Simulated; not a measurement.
Harmonic frequencies (cm⁻¹) at PBE0-D4/def2-TZVP from the program: 195, 199, 380, 390, 629, 732, 766, 797, 897, 919, 1004, 1024, 1097, 1152, 1167, 1380, 1552, 2311, 3042, 3097, 3910.

Each molecule was computed in one conformer, which needn't be the lowest.

Which molecule is it?
A. `O[SiH]1OCO1`
B. `O=C[SiH](O)O`
C. `C=C1C=C1O`
D. `O[Si]1(O)CO1`

A.

Wall-clock times of runs on species here: PBE0-D4/def2-TZVP vibrational analysis (4 runs), 1.9 to 5.3 min each. They ran on 2 threads of various Arm Neoverse and Intel Xeon processors. Shared hosts; development build.
